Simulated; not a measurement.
A set of 12 reactions (group exchange), with CCSD(T)/CBS values in kJ/mol:

```csv
reaction,ΔE
`OB(F)[SiH2]S` + `CCCl` → `FB[SiH2]S` + `CC(O)Cl`,220.2
`B[Se][SiH2]F` + `OB[SiH3]` → `OB[SiH2][SiH2]F` + `B[SeH]`,56.5
`CN[SiH](N)O` + CH₄ → `CN[SiH](C)O` + NH₃,69.7
`C#C[Si](C)(C)Cl` + `OCSP` → `C[Si](C)(P)Cl` + `C#CSCO`,59.3
`C#[C][Sn]([F])([F])[F]` + `O/C=C\F` → `[OH][Sn]([F])([F])[F]` + `C#C/C=C/F`,-62.9
`NB[SiH2]O` + BH₃ → `BB[SiH2]O` + NH₃,105.9
`O[Si]1([SiH3])[SiH2][SiH2]1` + `C[SiH2]Cl` → `[SiH3]C[SiH2]Cl` + `O[SiH]1[SiH2][SiH2]1`,15.5
`O[SiH]([SiH3])[SeH]` + `CC=N` → `CC(=N)[SeH]` + `O[SiH2][SiH3]`,96.9
`B[TeH]` + `NC=O` → `O=CB[TeH]` + NH₃,39.3
`F[CH](F)[AlH2]` + `[SiH3][SiH3]` → `F[CH]([AlH2])[SiH2][SiH3]` + H–F,-53.8
`[BH2][GeH]([CH3])[OH]` + `BO` → `[CH3][GeH]([OH])[BH]O` + BH₃,9.4
`[SiH3][CH2][Zn][GaH2]` + `FCS` → `S[CH2][GaH2]` + `[F][Zn][CH2][SiH3]`,-135.0
```

Gas-phase electronic energies from the program, PBE0-D4/def2-TZVP geometries. CCSD(T)/CBS adds triple-zeta CCSD(T) − MP2 to the extrapolated MP2 energy (def2 sets, frozen cores). This one scheme is used for every species. Double bonds are as drawn, so ΔE can hold a change between cis and trans. Functionals use def2-TZVPP. B3LYP here is the variant with VWN-RPA as its local correlation; programs differ in this. Elements past krypton have def2 core potentials. For Ga, Ge, Se, Sn, Te outer-core shells are correlated without core-valence functions, which leaves a few kJ/mol of doubt a bond. Scalar relativity is left out up to krypton. One conformer a species, not always the lowest. Close contacts that the SMILES don't draw, and that count in the energies: H···B 1.34 Å in `BB[SiH2]O`; Al···F 1.96 Å in `F[CH](F)[AlH2]`; Ga···S 2.62 Å in `S[CH2][GaH2]`.

Question: Give the mean, mean absolute and largest difference (level minus CCSD(T)/CBS, kJ/mol) for: r2SCAN-D4, PBE0-D4, B3LYP-D4, ωB97X-V, B2PLYP, r2SCAN, HF/def2-TZVPP, SCS-MP2/def2-TZVPP, CCSD/def2-TZVPP, HF/def2-QZVPP, MP2/def2-QZVPP, SCS-MP2/def2-QZVPP, HF/CBS(def2), MP2/CBS(def2). (Best estimate.)

Answer: The calculation gave: 
```
             level  mean  mean absolute  largest
         r2SCAN-D4  -0.4            8.7     18.5
           PBE0-D4  -0.2            7.8     21.5
          B3LYP-D4   3.3            8.1     22.6
           ωB97X-V   3.5            7.1     16.2
            B2PLYP   3.9            6.7     18.1
            r2SCAN  -0.1            8.9     21.0
     HF/def2-TZVPP  17.7           20.0     93.3
SCS-MP2/def2-TZVPP   2.6            5.1     21.6
   CCSD/def2-TZVPP   3.7            5.2     21.5
     HF/def2-QZVPP  17.2           19.7     92.2
    MP2/def2-QZVPP  -1.8            5.2    -15.2
SCS-MP2/def2-QZVPP   1.7            4.9     16.6
      HF/CBS(def2)  17.2           19.7     92.1
     MP2/CBS(def2)  -2.2            5.7    -16.3
```

The largest T1 diagnostic in the set is 0.017, for `O=CB[TeH]` (customary mark 0.02).

CCSD(T)/CBS is a level of theory with its own doubt, and the functionals carry their triple-zeta basis error, so these figures describe this set and don't rank the functionals.

Wall-clock times of runs on species here (2 to 14 atoms): PBE0-D4/def2-TZVPP single point (45 runs), 0.15 to 7 s each on 2 to 4 threads, plus one NVIDIA H100 GPU for 2 of the runs; r2SCAN-D4/def2-TZVPP single point (45 runs), 0.5 to 10 s each on 2 to 4 threads, plus one NVIDIA H100 GPU for 2 of the runs; wB97X-V/def2-TZVPP single point (45 runs), 0.4 to 16 s each on 2 to 4 threads, plus one NVIDIA H100 GPU for 2 of the runs; MP2/def2-QZVPP single point (35 runs), 3.7 to 42 s each on 2 to 4 threads, plus one NVIDIA H100 GPU for one of the runs; PBE0-D4/def2-TZVP relaxation (45 runs), 0.76 s to 5.3 min each on 2 to 4 threads, plus one NVIDIA H100 GPU for 2 of the runs; PBE0-D4/def2-TZVP vibrational analysis (34 runs), 1.2 s to 4.5 min each on 2 to 4 threads, plus one NVIDIA H100 GPU for one of the runs. They ran on various AMD EPYC, Arm Neoverse and Intel Xeon processors (where recorded). Some hosts and some GPUs were shared with other jobs. The program was a development build.
